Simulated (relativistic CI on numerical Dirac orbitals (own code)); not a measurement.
## Rg2+: what numerical and physical settings do to a radial Dirac CI calculation

Reference input:

```
atom Rg  Z=111  charge=2  electrons=109
nucleus A=282  rms_radius_fm=6.0522
hamiltonian dirac-coulomb  breit=on  qed=on  c_scale=1
orbitals kli  potential=per-configuration
slater_scale 1
correlation none
mixing on
grid step=0.0125 r_max=107.9
scf mixing=0.4 start=green max_iterations=150 tolerance=2e-08 node_fill=0.05
configurations
  [Rn] 5f14 6d7 7s2
  [Rn] 5f14 6d8 7s
  [Rn] 5f14 6d9
end
```

Computed lowest total energy -46037.75024 Ha, first excitation 1970.4 cm⁻¹, 41 SCF steps. Runs with settings changed; * marks those that are bad on purpose:

```
                         Changed        Outcome   Lowest level    ΔE (Ha)  First excitation (cm⁻¹)  SCF steps                  Message
             SCF tolerance 1e-06      converged  6d8 7s 4F_9/2  -1.08e-07                   1970.4         35                         
node fill of the KLI weights 0.5      converged  6d8 7s 4F_9/2     0.0186                   1971.2         39                         
            SCF tolerance 0.0001      converged  6d8 7s 4F_9/2  -2.46e-06                   1971.0         29                         
        start potential previous      converged  6d8 7s 4F_9/2  -1.22e-08                   1970.4         32                         
  end of the grid at 8.63 bohr *  not converged                                                            13  orbital 6d3/2 not found
   nuclear radius 6052.2139 fm *      converged     6d9 2D_5/2      27000                   2985.6         36
```

With so few configurations and no correlation the model can put configurations in the wrong order.
